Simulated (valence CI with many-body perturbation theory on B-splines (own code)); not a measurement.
Sensitivity of CI+MBPT for Cm⁹⁰⁺

Computed by relativistic CI+MBPT: four valence electrons over a frozen Dirac-Fock core [He], radial functions for each j: 6 s, 6 p, 5 d, 3 f, 1 g, with the one-electron correlation potential Σ1 (screened to all orders), the two-electron term Σ2, the three-electron term Σ3, Breit, model QED; selected single and double excitations, second order for the rest, scaled by the run's own slope (own B-spline code, finite nucleus).

The last digits are not significant, and no measured levels were compared; by estimate large intervals hold to a few tenths of a per cent, small ones and those within an open d or f shell to about a per cent.

The reference run has the lowest level (2s^2 2p1/2^2) J=0 and an ionisation energy of 34587.4 eV. Its largest variational space holds 7269 state functions.

Levels are named by their leading jj configuration (3d3/2^4 stands for four electrons in 3d with j = 3/2), which in mixed levels can hold well under half, so a name can repeat and another be missing. Letters in brackets count levels of one name in rising energy.

```
                     Level  Reference (eV)  Shift (cm⁻¹)
    (2s^2 2p1/2 2p3/2) J=1            4934          -588
    (2s^2 2p1/2 2p3/2) J=2            4950          +309
    (2s 2p1/2^2 2p3/2) J=2            5410          -432
    (2s 2p1/2^2 2p3/2) J=1            5538          +819
        (2s^2 2p3/2^2) J=2            9943          -222
        (2s^2 2p3/2^2) J=0           10037          +375
(2s 2p1/2 2p3/2^2) J=2 [a]           10312         -1084
    (2s 2p1/2 2p3/2^2) J=3           10357           +26
    (2s 2p1/2 2p3/2^2) J=0           10465          +452
(2s 2p1/2 2p3/2^2) J=1 [a]           10497          +481
(2s 2p1/2 2p3/2^2) J=2 [b]           10500         +1380
(2s 2p1/2 2p3/2^2) J=1 [b]           10508          +687
```

The ionisation energy moves by -0.26 eV.

Task: Which of these changes was made?
A. Breit term on → off; QED terms on → off
B. correlating orbitals by l 3 3 3 2 1 → 2 2 1 1 0; natural orbitals for correlation on → off
C. correlating orbitals by l 3 3 3 2 1 → 4 4 3 0 0
D. shift of the energy in Σ1 (hartree) 0 → -147.267

Result: C. correlating orbitals by l 3 3 3 2 1 → 4 4 3 0 0.

Timing: 5 timed runs behind this took 3.1 to 4.9 s of wall time each (median 4.4 s), on one thread of Intel Xeon 6975P-C (Granite Rapids). The hosts were shared with other jobs.
